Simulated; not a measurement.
Program: an electronic-structure code. Geometries: PBE0-D4/def2-TZVP. ΔE: electronic, gas phase. CBS: MP2 limit from def2 TZ/QZ plus the TZ coupled-cluster correction, frozen cores. This one scheme is used for every species. def2 core potentials past Kr. For Sb outer-core shells are correlated without core-valence functions, which leaves a few kJ/mol of doubt a bond. Each species was taken in one conformer, which may not be the lowest.

Reaction (hydrogenolysis of a C–N bond): `[CH3][SbH][CH2]N` + H₂ → `[CH3][SbH][CH3]` + NH₃

`[CH3][SbH][CH2]N`:

Z-matrix (Å, degrees):
```
C
Sb 1 2.159
H 1 1.090 2 109.3
H 1 1.091 2 109.1 3 -118.7
H 1 1.090 2 110.9 3 120.2
C 2 2.207 1 94.9 3 -164.3
H 2 1.717 1 93.6 3 -72.0
N 6 1.442 2 118.9 1 42.8
H 6 1.092 2 105.5 1 166.2
H 6 1.092 2 106.1 1 -80.9
H 8 1.012 6 111.3 2 56.3
H 8 1.011 6 111.6 2 -63.5
```

H₂:

Cartesian coordinates in Å:
```
H 0.042 -0.295 -0.225
H -0.042 0.295 0.225
```

`[CH3][SbH][CH3]`:

Z-matrix (Å, degrees):
```
C
Sb 1 2.159
H 1 1.090 2 109.6
H 1 1.091 2 108.8 3 118.8
H 1 1.089 2 110.6 3 -120.9
C 2 2.159 1 95.0 3 166.8
H 2 1.715 1 93.8 3 72.6
H 6 1.089 2 110.6 1 -45.9
H 6 1.091 2 108.8 1 74.5
H 6 1.090 2 109.6 1 -166.8
```

NH₃:

```xyz
4

N     0.194    0.104   -0.176
H     0.493    0.163    0.790
H    -0.684    0.604   -0.247
H    -0.003   -0.871   -0.366
```

```tsv
species	CCSD(T)/def2-TZVPP energy (Eh)
`[CH3][SbH][CH2]N`	-375.12504
H₂	-1.17233
`[CH3][SbH][CH3]`	-319.86300
NH₃	-56.47595
```

**Question.** Work out ΔE.

**Answer.** ΔE = (-319.86300) + (-56.47595) − (-375.12504) − (-1.17233) = -0.04158 Eh = -1.13 eV. CCSD(T)/CBS gives -1.13 eV.

Largest T1 diagnostic among the species: 0.012.

From PBE to PBE0 (25 % exact exchange), in def2-TZVPP and without D4, ΔE moves by −0.08 eV. The D4 term adds +0.10 eV with B3LYP and +0.05 eV with PBE0; it sums over pairs of atoms, weighted by their polarisabilities, and B3LYP, whose exchange is more repulsive, gets the larger term. In def2-TZVPP, CCSD(T) changes the Hartree–Fock value by +0.23 eV (the triples alone add +0.06 eV) and MP2 changes it by +0.24 eV.

B3LYP here is the variant with VWN-RPA as its local correlation; programs differ in this.

Wall times of runs on species here (2 to 12 atoms): PBE0-D4/def2-TZVPP single point (4 runs), 0.05 to 3.3 s each on 2 to 4 threads; PBE0-D4/def2-TZVP vibrational analysis (3 runs), 0.15 s to 1.8 min each on 2 threads; PBE0-D4/def2-TZVP relaxation (4 runs), 0.15 to 39 s each on 2 to 4 threads; CCSD(T)/def2-TZVPP single point (4 runs), 0.1 s to 4.7 min each on 2 to 4 threads. They ran on AMD EPYC 7R13 or Arm Neoverse V1 (where recorded). Some hosts were shared with other jobs. The program was a development build.
